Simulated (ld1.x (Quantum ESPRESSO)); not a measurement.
Building the TM potential for Ag (Z = 47) (revPBE, scalar-relativistic).

ld1.x (Quantum ESPRESSO) 7.5 was run on this input:

```
&input
   title='Ag', zed=47., rel=1, dft='REVPBE', iswitch=3,
   config='[Kr] 4d10 5s1 5p0',
   nld=3, rlderiv=2.65, eminld=-6.0, emaxld=5.0, deld=0.02
 /
 &inputp
   pseudotype=2, tm=.true., lloc=0,
   nlcc=.true., new_core_ps=.true.,
   file_pseudopw='Ag.UPF', file_wfcaegen='ae.wfc', file_wfcncgen='nc.wfc', file_beta='beta', file_chi='chi'
 /
3
4P  2  1   6.00   0.00  1.70  1.70  0.0
4D  3  2  10.00   0.00  1.55  1.55  0.0
5S  1  0   1.00   0.00  2.45  2.45  0.0
 &test
   configts(1)='4p6 4d10 5s1 5p0'
 /
```

Command:

```bash
ld1.x < Ag.in > Ag.out
```

The program printed (shortened: banner, matrices, multipoles, cross overlaps and the repeated all-electron block are left out):

```
Program LD1 v.7.5
     --------------------------- All-electron run ----------------------------

     Ag
     scalar relativistic calculation

     atomic number is 47.00
     dft =REVPBE   lsd =0 sic =0 latt =0  beta=0.20 tr2=1.0E-14
     Exchange-correlation= REVPBE
                           (   1   4   4   4   0   0   0)
     mesh =1237 r(mesh) =  99.46963 a.u. xmin = -7.00 dx = 0.01250
     1 Ry =  13.60569312 eV, c = 137.03599908

     n l     nl                  e(Ry)          e(Ha)          e(eV)
     1 0     1S 1( 2.00)     -1861.8267      -930.9134    -25331.4431
     2 0     2S 1( 2.00)      -274.1235      -137.0618     -3729.6405
     2 1     2P 1( 6.00)      -245.8522      -122.9261     -3344.9896
     3 0     3S 1( 2.00)       -50.2537       -25.1268      -683.7362
     3 1     3P 1( 6.00)       -40.9693       -20.4847      -557.4158
     4 0     4S 1( 2.00)        -6.9814        -3.4907       -94.9870
     4 1     4P 1( 6.00)        -4.3000        -2.1500       -58.5051
     3 2     3D 1(10.00)       -26.3399       -13.1699      -358.3721
     4 2     4D 1(10.00)        -0.5424        -0.2712        -7.3795
     5 0     5S 1( 1.00)        -0.3151        -0.1575        -4.2865
     5 1     5P 1( 0.00)        -0.0522        -0.0261        -0.7105

     final scf error:  3.3E-15 reached in  30 iterations

     Etot =  -10632.525287 Ry,   -5316.262644 Ha, -144662.876180 eV

     Ekin =   11046.210371 Ry,    5523.105186 Ha,  150291.348482 eV
     Encl =  -25700.768446 Ry,  -12850.384223 Ha, -349676.768503 eV
     Eh   =    4320.670157 Ry,    2160.335079 Ha,   58785.712242 eV
     Exc  =    -298.637369 Ry,    -149.318685 Ha,   -4063.168400 eV

     normalization and overlap integrals

     s(1S/1S) =  1.000000  <r> =   0.0311  <r2> =    0.0013  r(max) =   0.0202
     s(2S/2S) =  1.000000  <r> =   0.1349  <r2> =    0.0215  r(max) =   0.1136
     s(2P/2P) =  1.000000  <r> =   0.1177  <r2> =    0.0169  r(max) =   0.0907
     s(3S/3S) =  1.000000  <r> =   0.3685  <r2> =    0.1553  r(max) =   0.3328
     s(3P/3P) =  1.000000  <r> =   0.3675  <r2> =    0.1569  r(max) =   0.3246
     s(4S/4S) =  1.000000  <r> =   0.9123  <r2> =    0.9436  r(max) =   0.8186
     s(4P/4P) =  1.000000  <r> =   1.0013  <r2> =    1.1504  r(max) =   0.8824
     s(3D/3D) =  1.000000  <r> =   0.3457  <r2> =    0.1424  r(max) =   0.2725
     s(4D/4D) =  1.000000  <r> =   1.4162  <r2> =    2.5003  r(max) =   1.0381
     s(5S/5S) =  1.000000  <r> =   3.1846  <r2> =   11.8953  r(max) =   2.4902
     s(5P/5P) =  1.000000  <r> =   5.6283  <r2> =   38.8857  r(max) =   4.0042

     ------------------------ End of All-electron run ------------------------

     --------------------- Generating NC pseudopotential ---------------------

      Generating local pot.: lloc=0, matching radius rcloc =   2.4500

      Computing core charge for nlcc:

       r > 0.61 : true rho core
      Core charge pseudized with two Bessel functions
      Integrated core pseudo-charge :  16.54

      Wfc   4P  rcut= 1.690  Using Troullier-Martins method

      Wfc   4D  rcut= 1.568  Using Troullier-Martins method

     ------------------- End of pseudopotential generation -------------------

     Computing logarithmic derivative in   2.63431
     Computing logarithmic derivative in   2.63431
     Computing the partial wave expansion
       no projector for channel:   0
     R is outside the sphere for l=    1 j= 0.00
     R is outside the sphere for l=    2 j= 0.00

     ---------------------- Testing the pseudopotential ----------------------

     Ag
     scalar relativistic calculation

     atomic number is 47.00   valence charge is 17.00
     dft =REVPBE   lsd =0 sic =0 latt =0  beta=0.20 tr2=1.0E-14
     mesh =1237 r(mesh) =  99.46963 xmin = -7.00 dx = 0.01250

     n l     nl             e AE (Ry)        e PS (Ry)    De AE-PS (Ry)
     2 1     4P   1( 6.00)       -4.30005       -4.30005       -0.00000
     3 2     4D   1(10.00)       -0.54238       -0.54239        0.00001
     1 0     5S   1( 1.00)       -0.31505       -0.31505        0.00000
     3 1     5P   1( 0.00)       -0.05222       -0.03338       -0.01884  !

     eps = 2.5E-15  iter = 12

     Etot =  -10632.525287 Ry,   -5316.262644 Ha, -144662.876180 eV
     Etotps =  -291.241007 Ry,    -145.620504 Ha,   -3962.535772 eV

     Ekin =     100.683118 Ry,      50.341559 Ha,    1369.863602 eV
     Encl =    -342.723278 Ry,    -171.361639 Ha,   -4662.987744 eV
     Ehrt =     198.009313 Ry,      99.004656 Ha,    2694.053943 eV
     Ecxc =     -95.608894 Ry,     -47.804447 Ha,   -1300.825275 eV
     (Ecc =     -67.233391 Ry,     -33.616695 Ha,    -914.756879 eV)
     Epseu=    -151.601266 Ry,     -75.800633 Ha,   -2062.640298 eV

     ---------------------- End of pseudopotential test ----------------------
```

Generation and configuration tests took about 2.3 s on one core of a shared server CPU.
